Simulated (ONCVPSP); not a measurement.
## Configuration tests for rubidium (Rb) (ONCV)

- Element: rubidium
- Generator: ONCVPSP 4.0.1
- Type: optimised norm-conserving Vanderbilt (ONCV)
- Functional: LDA (Perdew-Zunger)
- Relativity: scalar-relativistic
- Frozen core: [Ar] 3d10
- Valence charge: 9
- Reference configuration: 4s2 4p6 4d1
- Partial waves: 4s: rc 2.00 bohr, ncon 3, nbas 7, qcut 4.6 1/bohr, 2 projectors, debl 3 Ha; 4p: rc 2.20 bohr, ncon 5, nbas 8, qcut 6.8 1/bohr, 2 projectors, debl 2.3 Ha; 4d: rc 4.00 bohr, ncon 3, nbas 6, qcut 2.1 1/bohr, 1 projector
- Local potential: polynomial inside 1.95 bohr (lpopt 2, dvloc0 -1 Ha)
- Core correction: Teter function, fcfact 4.5, rcfact 1.7

Energies are relative to the spin-unpolarised reference configuration 4s2 4p6 4d1; without spin polarisation the order of configurations can differ from experiment. Not all tests gave a result: 1 of 4 tests not solved or not reliable.

```json
{"valence configuration": "4s2 4p6 4d0 5s1", "charge": "0", "ΔE all-electron (eV)": "-2.316", "error AE − PS (meV)": "-0.8"}
{"valence configuration": "4s2 4p6 4d0", "charge": "+1", "ΔE all-electron (eV)": "1.961", "error AE − PS (meV)": "+7.7"}
{"valence configuration": "4s2 4p6 4d0 5s0.5", "charge": "+0.5", "ΔE all-electron (eV)": "-0.657", "error AE − PS (meV)": "+2.4"}
```

Levels in the configuration 4s2 4p6 4d0 5s1:

```
level  all-electron (eV)  pseudo (eV)
   4s            -31.966      -31.862
   4p            -16.031      -15.955
   5s             -2.365       -2.361
```

Note: ghosts flagged at negative energy: d at -5.5 eV; no localised positive-energy state flagged. A true bound ghost makes a file unfit for plane-wave use.

Run time: the ONCVPSP run behind this needed 3.3 s of wall time on one thread (processor not recorded).
